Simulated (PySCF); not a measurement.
Match the calculated data to a structure.

All candidates are C4H13FSSi2.

* Rotational structure: rotational constants A, B, C: 1.498, 0.681, 0.535 GHz [GFN2-xTB]
* 13C NMR: chemical shifts (computed TMS as zero) by class: 80.2 (1 C), 27.1 (1 C), 19.8 (1 C), -12.5 (1 C) ppm [GIAO PBE0/pcSseg-1]
* Dipole: 1.77 D [PBE0/pcSseg-1]
* 1H NMR: chemical shifts (computed TMS as zero) by class: 5.42 (1 H), 5.16 (1 H), 4.86 (1 H), 4.10 (3 H), 2.47 (1 H), 2.25 (1 H), 1.35 (3 H), 0.32 (1 H), 0.01 (1 H) ppm [GIAO PBE0/pcSseg-1]
* NMR, other nuclei: isotropic shieldings of nuclei other than C and H, by class: 480 (1 F), 361 (1 Si), 426 (1 Si), 631 (1 S) ppm [GIAO PBE0/pcSseg-1]

The electronic properties come from PySCF, for the isolated species, density fitting. Levels stand in brackets. One conformer (not necessarily the lowest) at the GFN2-xTB geometry, without solvent, vibrations or thermal averaging. NMR classes are plain means over equivalent atoms (diastereotopic ones count apart unless rotation or inversion swaps them), as if these changed places fast.

**Question.** Which candidate is it?
A. `C[C@@H](CS)[Si@@H](F)C[SiH3]`
B. `CC[Si@H](CF)SC[SiH3]`
C. `CCS[Si@@H](CF)C[SiH3]`
D. `CS[SiH2]C[SiH2][C@@H](C)F`
E. `CC(C)(CS)[SiH2][SiH2]F`

**Answer.** C. It is `CCS[Si@@H](CF)C[SiH3]`. Numbering: `[CH3:1][CH2:2][S:3][Si@@H:4]([CH2:5][F:6])[CH2:7][SiH3:8]`. Its formula, C4H13FSSi2, gives 0 degrees of unsaturation, so no ring and no π bond. 4 carbons fall into 4 classes; from least to most shielded: sp3 C–F carbon [C5] (80.2 ppm), sp3 carbon bound to sulfur [C2] (27.1 ppm), methyl carbon [C1] (19.8 ppm), sp3 carbon bound to silicon [C7] (-12.5 ppm). Hydrogen classes from least to most shielded: 1 H on an SiH silicon, Si4 (5.42 ppm), 1 H on an sp3 C–F carbon, C5 (5.16 ppm), 1 H on an sp3 C–F carbon, C5 (4.86 ppm), 3 H on an SiH3 silicon, Si8 (4.10 ppm), 1 H on an sp3 carbon bound to sulfur, C2 (2.47 ppm), 1 H on an sp3 carbon bound to sulfur, C2 (2.25 ppm), 3 H on a methyl carbon, C1 (1.35 ppm), 1 H on an sp3 carbon bound to silicon, C7 (0.32 ppm), 1 H on an sp3 carbon bound to silicon, C7 (0.01 ppm). The other shieldings belong to: 480 ppm, alkyl fluorine [F6]; 361 ppm, SiH silicon [Si4]; 426 ppm, SiH3 silicon [Si8]; 631 ppm, sulfur bonded to C and Si [S3]. The optimised geometry has point group C1 and is an asymmetric top.

The others, at the same levels:
- `CC(C)(CS)[SiH2][SiH2]F` fails: it has 3 carbon classes against 4; its computed 13C shifts are 43.4 (1 C), 25.8 (1 C), 25.2 (2 C) ppm, 1H shifts are 5.75 (2 H), 3.73 (2 H), 2.83 (2 H), 1.39 (1 H), 1.22 (6 H) ppm and rotational constant A is 1.662 GHz (against 1.498 GHz).
- `CC[Si@H](CF)SC[SiH3]` fails: its computed 13C shifts are 75.7 (1 C), 7.6 (1 C), 7.2 (1 C), 4.9 (1 C) ppm, 1H shifts are 5.09 (1 H), 5.01 (1 H), 4.95 (1 H), 4.04 (3 H), 1.66 (1 H), 1.55 (1 H), 1.19 (3 H), 1.06 (1 H), 1.03 (1 H) ppm and rotational constant A is 2.182 GHz (against 1.498 GHz).
- `CS[SiH2]C[SiH2][C@@H](C)F` fails: its computed 13C shifts are 89.1 (1 C), 21.3 (1 C), 14.3 (1 C), -10.0 (1 C) ppm, 1H shifts are 4.91 (1 H), 4.85 (1 H), 4.77 (1 H), 4.24 (1 H), 4.15 (1 H), 2.01 (3 H), 1.55 (3 H), 0.34 (1 H), 0.12 (1 H) ppm and rotational constant A is 2.817 GHz (against 1.498 GHz).
- `C[C@@H](CS)[Si@@H](F)C[SiH3]` fails: its computed 13C shifts are 33.8 (1 C), 32.5 (1 C), 11.7 (1 C), -11.2 (1 C) ppm, 1H shifts are 5.13 (1 H), 4.08 (3 H), 3.46 (1 H), 1.68 (1 H), 1.18 (3 H), 1.04 (1 H), 0.78 (1 H), 0.01 (1 H), -0.46 (1 H) ppm and rotational constant A is 2.337 GHz (against 1.498 GHz).

Each candidate is one conformer, not necessarily the lowest. The conformers computed, where there is a choice (atom-mapped SMILES and torsion angles):
- `[CH3:1][CH2:2][S:3][Si@@H:4]([CH2:5][F:6])[CH2:7][SiH3:8]`: C1–C2–S3–Si4 82°, C2–S3–Si4–C5 62°, S3–Si4–C5–F6 166°, S3–Si4–C7–Si8 -62°
- `[CH3:1][C:2]([CH3:3])([CH2:4][SH:5])[SiH2:6][SiH2:7][F:8]`: C1–C2–C4–S5 59°, C1–C2–Si6–Si7 56°, C2–Si6–Si7–F8 60°, H–S5–C4–C2 75°
- `[CH3:1][CH2:2][Si@H:3]([CH2:4][F:5])[S:6][CH2:7][SiH3:8]`: C1–C2–Si3–C4 58°, C2–Si3–C4–F5 54°, C2–Si3–S6–C7 -60°, Si3–S6–C7–Si8 -177°
- `[CH3:1][S:2][SiH2:3][CH2:4][SiH2:5][C@@H:6]([CH3:7])[F:8]`: C1–S2–Si3–C4 -179°, S2–Si3–C4–Si5 164°, Si3–C4–Si5–C6 51°, C4–Si5–C6–C7 176°
- `[CH3:1][C@@H:2]([CH2:3][SH:4])[Si@@H:5]([F:6])[CH2:7][SiH3:8]`: C1–C2–C3–S4 -63°, C1–C2–Si5–F6 180°, C2–Si5–C7–Si8 179°, H–S4–C3–C2 -61°

Time and hardware: 5 timed runs behind this (PBE0/pcSseg-1 NMR shielding; inputs of 21 atoms) needed 34 s to 2.5 min of wall time each (median 2 min), on one thread of Arm Neoverse V2 or Intel Xeon at 2.5 GHz. The hosts were shared, so the times are rough.
